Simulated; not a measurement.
Computed order of ionisation of radium. At each step one electron was removed from each of the four highest sub-shells of the ion before, moves of one valence electron (up to charge 6) and the configuration listed by NIST were tried, and the lowest configuration was kept. Code: a radial shooting solver on a logarithmic mesh with Libxc functionals. Model: non-relativistic Kohn-Sham, PBE, spin-polarised, spherical densities, point nucleus. Open shells are filled with parallel spins first.

| species | lowest configuration found | NIST configuration | margin to the next tried (eV) | IE (eV) | NIST IE (eV) | kind |
|---|---|---|---|---|---|---|
| Ra | [Rn] 7s2 | same | 0.173 | 4.619 | 5.278 | exp. |
| Ra+ | [Rn] 6d1 | [Rn] 7s1 lies 0.187 eV higher | 0.187 | 9.476 | 10.147 | exp. |
| Ra2+ | [Rn] | same | 15.224 | 33.117 | 31 | theory |
| Ra3+ | [Hg] 6p5 | same | 11.873 | 42.987 | 41 | theory |
| Ra4+ | [Hg] 6p4 | same | 12.352 | 53.136 | 53 | theory |
| Ra5+ | [Hg] 6p3 | same | 12.849 | 66.729 | 64 | theory |
| Ra6+ | [Hg] 6p2 | same | 10.217 | 77.946 | 82 | theory |
| Ra7+ | [Hg] 6p1 | same | 11.489 | 89.299 | 97 | theory |
| Ra8+ | [Hg] | same | 12.998 | 115.51 | 124 | theory |
| Ra9+ | [Xe] 4f14 5d10 6s1 | same | 62.605 | 129.60 | 140 | theory |
| Ra10+ | [Xe] 4f14 5d10 | same | 64.472 | 210.85 | 205 | theory |
| Ra11+ | [Xe] 4f14 5d9 | same | 76.694 | 233.23 | 227 | theory |
| Ra12+ | [Xe] 4f14 5d8 | same | 77.606 | 256.03 | 250 | theory |
| Ra13+ | [Xe] 4f14 5d7 | same | 78.514 | 279.19 | 274 | theory |

Reference values: NIST Atomic Spectra Database (exp. = measured, semi-emp. = semi-empirical, theory = theoretical value adopted there). Relativity is left out here, which matters for elements this heavy. Open shells are spherical and high-spin; term and fine-structure splittings are not resolved. Tried without a valid solution: [Rn] 5f1 7s1.

Timing: 15 timed runs behind this took 0.15 to 2.5 s of wall time each (median 0.17 s), on one thread (processor not recorded).
